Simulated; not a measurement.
All-electron atom: Th3.25+ in [Hg] 5f(up 0.5, down 0.5) 6d(up 0.5, down 0.5) 6p(up 2.75, down 2) (fractional occupations, a model configuration). Method: scalar-relativistic Kohn-Sham, LDA (Slater exchange, Perdew-Wang correlation), spin-polarised, spherical densities, finite nucleus; Fermi nuclear charge, rms radius 5.7848 fm; computed with a radial shooting solver on a logarithmic mesh with Libxc functionals.

Normalised radial functions P(r) = r R(r), r in bohr:

r,6s down,6d up
0.001194,0.0691,0.0000
0.00139,0.0758,0.0000
0.001618,0.0828,0.0000
0.001883,0.0901,0.0000
0.002193,0.0974,0.0001
0.002553,0.1046,0.0001
0.002972,0.1115,0.0001
0.003459,0.1176,0.0002
0.004027,0.1226,0.0003
0.004688,0.1259,0.0005
0.005458,0.1269,0.0007
0.006405,0.1245,0.0011
0.007457,0.1182,0.0016
0.008681,0.1071,0.0023
0.01011,0.0902,0.0034
0.01176,0.0671,0.0050
0.0137,0.0373,0.0073
0.01594,0.0012,0.0105
0.01856,-0.0401,0.0150
0.02161,-0.0840,0.0212
0.02516,-0.1269,0.0296
0.02929,-0.1633,0.0406
0.03409,-0.1866,0.0546
0.03969,-0.1895,0.0718
0.04621,-0.1656,0.0919
0.05379,-0.1114,0.1137
0.06262,-0.0289,0.1351
0.0729,0.0721,0.1525
0.08487,0.1728,0.1613
0.0988,0.2474,0.1556
0.115,0.2682,0.1303
0.1339,0.2150,0.0822
0.1559,0.0868,0.0126
0.1815,-0.0905,-0.0703
0.2113,-0.2641,-0.1514
0.2459,-0.3675,-0.2105
0.2863,-0.3460,-0.2268
0.3333,-0.1842,-0.1868
0.388,0.0781,-0.0900
0.4517,0.3516,0.0473
0.5259,0.5279,0.1938
0.6122,0.5225,0.3104
0.7127,0.3130,0.3604
0.8364,-0.0696,0.3170
0.9737,-0.4743,0.1844
1.134,-0.8005,-0.0151
1.32,-0.9685,-0.2446
1.536,-0.9595,-0.4616
1.788,-0.8114,-0.6278
2.082,-0.5939,-0.7163
2.424,-0.3764,-0.7173
2.822,-0.2050,-0.6397
3.285,-0.0945,-0.5085
3.824,-0.0362,-0.3579
4.452,-0.0112,-0.2203
5.183,-0.0027,-0.1166
6.034,-0.0005,-0.0520
7.024,-0.0001,-0.0191
8.177,0.0000,-0.0056

6s down: eigenvalue -70.229 eV, 5 radial nodes at r = 0.0160, 0.0655, 0.168, 0.372, 0.815 bohr, <r> = 1.53 bohr, 90 % of the charge inside 2.16 bohr. 6d up: eigenvalue -25.373 eV, 3 radial nodes at r = 0.160, 0.430, 1.12 bohr, <r> = 2.54 bohr, 90 % of the charge inside 3.68 bohr.

Time and hardware: the run behind this took 0.31 s of wall time on one thread of AMD EPYC 7R43. The host was shared, so the time is rough.
